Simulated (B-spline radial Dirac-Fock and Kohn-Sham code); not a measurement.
# Widths and yields of inner-shell holes in Th

System: neutral thorium in the configuration [Rn] 5f2 6d2 (not the ground configuration).

Input file task.json (cfg lists n, l and occupation; rrms is the nuclear radius in fm):

```json
{"items": [{
  "Z": 90,
  "q": 0,
  "cfg": [[1, 0, 2], [2, 0, 2], [2, 1, 6], [3, 0, 2], [3, 1, 6], [3, 2, 10], [4, 0, 2], [4, 1, 6], [4, 2, 10], [4, 3, 14], [5, 0, 2], [5, 1, 6], [5, 2, 10], [5, 3, 2], [6, 0, 2], [6, 1, 6], [6, 2, 2]],
  "A": 232,
  "rrms": 5.7848,
  "do": ["binding", "quiet", "decay"],
  "holes": ["K", "L1", "L2", "L3", "M1", "M2", "M3", "M4", "M5", "N1", "N2", "N3", "N4", "N5", "N6", "N7"]
}]}
```

Run with: `python xray_run.py task.json out`

Model: independent-particle rates on relativistic LDA orbitals of the hole state (multipoles up to L = 3, Coulomb Auger matrix elements, transition energies from Dirac-Fock). Program: a radial atomic solver.

Partial widths are in eV. Coster-Kronig decay leaves a hole in the same principal shell; its rates are the weakest part of the model, often 1.5 to 2.5 times too large and more for N holes. Holes without an open Auger channel, or with an unreliable SCF state, are not listed.

```csv
hole,radiative,Auger,Coster-Kronig,total,fluorescence yield,lifetime (fs)
K (1s),83.1,1.98,0,85.1,0.977,0.00773
L1 (2s),2.19,2.21,11.8,16.2,0.136,0.0407
L2 (2p1/2),3.79,3.09,0.839,7.72,0.491,0.0853
L3 (2p3/2),3.22,4.47,0,7.69,0.419,0.0855
M1 (3s),0.100,1.57,17.7,19.3,0.00518,0.0340
M2 (3p1/2),0.110,1.68,12.7,14.5,0.00758,0.0454
M3 (3p3/2),0.122,2.30,8.86,11.3,0.0108,0.0583
M4 (3d3/2),0.155,3.13,0.237,3.52,0.0439,0.187
M5 (3d5/2),0.144,3.34,0,3.48,0.0413,0.189
N1 (4s),0.00542,0.388,13.8,14.1,0.000383,0.0465
N2 (4p1/2),0.00697,0.421,13.5,13.9,0.000502,0.0474
N3 (4p3/2),0.00490,0.472,8.95,9.42,0.000520,0.0698
N4 (4d3/2),0.00355,0.585,5.58,6.17,0.000575,0.107
N5 (4d5/2),0.00278,0.668,5.72,6.39,0.000434,0.103
N6 (4f5/2),9.33e-05,0.191,0.00549,0.197,0.000474,3.34
N7 (4f7/2),8.50e-05,0.202,0,0.202,0.000421,3.26
```

Values without a named source are computed, but for edge energies of neutral atoms, which are taken from tables.
